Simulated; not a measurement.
Reaction (redistribution): `BB1CC1` + `C#C[SiH](C)Cl` → `B[SiH](C)C#C` + `ClB1CC1`

Computed with an electronic-structure code on PBE0-D4/def2-TZVP structures; ΔE is electronic, products minus reactants. CCSD(T)/CBS is the MP2 limit (def2-TZVPP, def2-QZVPP) plus CCSD(T) − MP2 in def2-TZVPP, frozen cores.

```tsv
species	CCSD/CBS(def2) energy (Eh)
`BB1CC1`	-129.20019
`C#C[SiH](C)Cl`	-865.99807
`B[SiH](C)C#C`	-432.12729
`ClB1CC1`	-563.04468
```

**Question.** Work out ΔE.

**Answer.** ΔE = (-432.12729) + (-563.04468) − (-129.20019) − (-865.99807) = 0.02629 Eh = +16.5 kcal/mol. CCSD(T)/CBS gives +16.5 kcal/mol.

Largest T1 diagnostic among the species: 0.014.

Wall-clock times of runs on species here: PBE0-D4/def2-TZVP vibrational analysis (3 runs), 96 s to 1.8 min each. They ran on 2 to 4 threads of AMD EPYC 7B13 or Arm Neoverse V1 (where recorded). Some shared hosts; development build.
